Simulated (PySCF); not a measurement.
One of the candidates below gave these computed data.

All candidates are C7H7NO2.

| technique | computed result |
| --- | --- |
| UV, first state | lowest singlet excitation: 4.07 eV (304 nm, f = 0.001) [TDDFT CAM-B3LYP/def2-SVPD] |
| Dipole | 5.05 D [CAM-B3LYP/def2-SVPD] |
| Polarisability | 98.2 au [CAM-B3LYP/def2-SVPD] |
| Rotational structure | rotational constants A, B, C: 2.680, 0.988, 0.725 GHz [PBE0-D3(BJ)/def2-SVP] |

The electronic properties come from PySCF, for the isolated species, density fitting. Levels stand in brackets. Geometry: PBE0-D3(BJ)/def2-SVP; no solvent, vibrations or thermal averaging.

Question: Which candidate is it?
A. `COC(=O)c1ccccn1`
B. `Cc1cccc([N+](=O)[O-])c1`
C. `CC(=O)Oc1ccncc1`

Answer: B. It is `Cc1cccc([N+](=O)[O-])c1`. Numbering: `[CH3:1][c:2]1[cH:3][cH:4][cH:5][c:6]([N+:7](=[O:8])[O-:9])[cH:10]1`. S1 is mainly HOMO−2→LUMO (weight 0.89); the largest Löwdin shares of the orbital it empties are 0.45 on a nitro oxygen, 0.43 on a nitro oxygen and 0.05 on the nitro nitrogen, of the orbital it fills 0.24 on the nitro nitrogen, 0.19 on each of 2 atoms of one kind (nitro oxygen) and 0.09 on an aromatic CH carbon. By its constants the optimised geometry is an asymmetric top.

The others, at the same levels:
- `CC(=O)Oc1ccncc1` fails: its computed lowest singlet excitation is 5.17 eV (240 nm, f = 0.003) (against 4.07 eV), static isotropic polarisability is 93.8 au (against 98.2 au) and rotational constant A is 3.881 GHz (against 2.680 GHz).
- `COC(=O)c1ccccn1` fails: its computed lowest singlet excitation is 4.50 eV (276 nm, f = 0.002) (against 4.07 eV), static isotropic polarisability is 94.6 au (against 98.2 au) and rotational constant A is 3.631 GHz (against 2.680 GHz).

Each candidate is one conformer, not necessarily the lowest. Dipoles, sizes and rotational constants follow the conformer. The torsions of the flexible species, by atom-mapped SMILES:
- `[CH3:1][c:2]1[cH:3][cH:4][cH:5][c:6]([N+:7](=[O:8])[O-:9])[cH:10]1`: C5–C6–N7–O8 -176°
- `[CH3:1][C:2](=[O:3])[O:4][c:5]1[cH:6][cH:7][n:8][cH:9][cH:10]1`: C1–C2–O4–C5 177°, C2–O4–C5–C6 1°
- `[CH3:1][O:2][C:3](=[O:4])[c:5]1[cH:6][cH:7][cH:8][cH:9][n:10]1`: C1–O2–C3–O4 0°, O2–C3–C5–C6 179°

Wall time of the runs with 17 atoms in the input: PBE0-D3(BJ)/def2-SVP geometry optimisation (3 runs), 1.7 to 3.6 min each; TDDFT CAM-B3LYP/def2-SVPD (3 runs), 73 s to 9.9 min each. They ran on one thread of Intel Xeon Platinum 8488C (where recorded). Each time covers all that its run computed. Some hosts were shared with other jobs, which can slow a run.
